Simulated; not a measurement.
Reaction (redistribution): `F[Si](Cl)(Cl)S[SiH2]Cl` + `CN([SiH3])[SiH2]Cl` → `[SiH3]N([SiH2]Cl)[SiH2]Cl` + `CS[Si](F)(Cl)Cl`

Gas-phase electronic energies from the program, PBE0-D4/def2-TZVP geometries. CCSD(T)/CBS adds triple-zeta CCSD(T) − MP2 to the extrapolated MP2 energy (def2 sets, frozen cores). DFT in def2-TZVPP. B3LYP here is the variant with VWN-RPA as its local correlation; programs differ in this. One conformer a species, not always the lowest.

`F[Si](Cl)(Cl)S[SiH2]Cl`:

```xyz
9

F    -1.229   -1.635   -1.082
Si   -0.173   -1.573    0.094
Cl   -0.367   -3.255    1.196
Cl    1.652   -1.505   -0.780
S    -0.548    0.066    1.354
Si   -0.051    1.655    0.004
Cl    1.898    2.233    0.212
H    -0.269    1.224   -1.391
H    -0.912    2.789    0.394
```

`CN([SiH3])[SiH2]Cl`:

```xyz
13

C    -0.046    0.216    1.498
N     0.085    0.123    0.043
Si   -1.145    0.913   -0.890
Si    1.238   -0.961   -0.595
Cl    0.679   -2.940   -0.383
H    -0.293    1.239    1.798
H     0.896   -0.048    1.987
H    -0.824   -0.451    1.885
H    -1.163    2.362   -0.550
H    -0.833    0.719   -2.326
H    -2.497    0.365   -0.589
H     1.398   -0.705   -2.041
H     2.504   -0.832    0.163
```

`[SiH3]N([SiH2]Cl)[SiH2]Cl`:

Cartesian coordinates in Å:
```
Si 1.010 0.486 1.326
N -0.012 -0.007 -0.004
Si -1.422 -0.984 0.197
Cl -1.577 -1.375 2.215
Si 0.498 0.559 -1.551
Cl -0.852 -0.148 -2.937
H 0.289 1.336 2.302
H 1.632 -0.670 2.014
H 2.082 1.297 0.678
H -1.306 -2.289 -0.487
H -2.658 -0.277 -0.200
H 1.831 0.034 -1.922
H 0.485 2.037 -1.632
```

`CS[Si](F)(Cl)Cl`:

Z-matrix (Å, degrees):
```
C
S 1 1.820
H 1 1.089 2 111.0
H 1 1.089 2 105.9 3 118.4
H 1 1.089 2 110.8 3 -123.3
Si 2 2.088 1 99.3 3 61.9
Cl 6 2.022 2 108.1 1 178.9
F 6 1.585 2 111.7 1 -61.8
Cl 6 2.033 2 112.9 1 56.4
```

(1) Is it downhill or uphill in electronic energy at CCSD(T)/CBS, and by how much? (Best estimate.)

(2) What do these levels give: PBE-D4, B3LYP-D4, B2PLYP, PBE, r2SCAN, B3LYP, HF/def2-TZVPP, MP2/def2-TZVPP, SCS-MP2/def2-TZVPP, CCSD/def2-TZVPP, CCSD(T)/def2-TZVPP, HF/CBS(def2)? (Estimate.)

Largest T1 diagnostic among the species: 0.011.

## Answers

(1) The program gave: Downhill: ΔE = -0.30 eV.

(2) Computed: PBE-D4 -0.19, B3LYP-D4 -0.25, B2PLYP -0.27, PBE -0.17, r2SCAN -0.27, B3LYP -0.23, HF/def2-TZVPP -0.30, MP2/def2-TZVPP -0.30, SCS-MP2/def2-TZVPP -0.31, CCSD/def2-TZVPP -0.30, CCSD(T)/def2-TZVPP -0.29, HF/CBS(def2) -0.31 eV.

From PBE to PBE0 (25 % exact exchange), in def2-TZVPP and without D4, ΔE moves by −0.04 eV.

Wall-clock times of runs on species here (9 to 13 atoms): PBE0-D4/def2-TZVPP single point (4 runs), 1.7 to 9 s each on 2 to 4 threads, plus one NVIDIA H100 GPU for 2 of the runs; B3LYP-D4/def2-TZVPP single point (4 runs), 2.6 to 8 s each on 2 to 4 threads, plus one NVIDIA H100 GPU for 2 of the runs; PBE0-D4/def2-TZVP relaxation (4 runs), 19 to 56 s each on 2 to 4 threads, plus one NVIDIA H100 GPU for 2 of the runs; PBE0-D4/def2-TZVP vibrational analysis (2 runs), 87 s to 2.9 min each on 4 threads. They ran on various AMD EPYC and Arm Neoverse processors. The hosts and some GPUs were shared, so the times are rough. The program was a development build.
